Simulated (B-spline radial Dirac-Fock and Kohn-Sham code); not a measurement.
**Conversion-electron coefficients: Np, 107 keV**

Z = 93 (neptunium), transition energy 107 keV. Model: a Dirac-Hartree-Slater potential of the neutral atom with a Latter tail (no hole, which puts coefficients of high multipoles low close above an edge), finite nucleus with surface currents. Program: a radial atomic solver. The K shell is not open to conversion at this energy. Subshells that would emit electrons below 1 keV are left out.

```csv
subshell,electron energy (keV),E2,E4,E5,M1,M2
L1,84.57,0.250,70.3,692,2.85,32.8
L2,85.40,4.64,1560,16600,0.359,3.84
L3,89.39,2.99,793,8140,0.0158,8.26
M1,101.26,0.0789,27.7,311,0.686,8.80
M2,101.63,1.25,530,6490,0.0964,1.14
M3,102.56,0.854,254,2780,0.00428,2.44
M4,103.15,0.0131,83.6,3050,0.000296,0.0434
M5,103.34,0.00714,74.8,2230,0.000163,0.00235
total,,10.9,3760,46100,4.30,61.9
```

Question: For a pure M2 transition, what fraction of decays emits a photon?

Answer: 1/(1 + α) = 0.0159 with the total α = 61.9; the total includes the outer subshells that are not listed.

Values without a named source are computed, but for edge energies of neutral atoms, which are taken from tables.
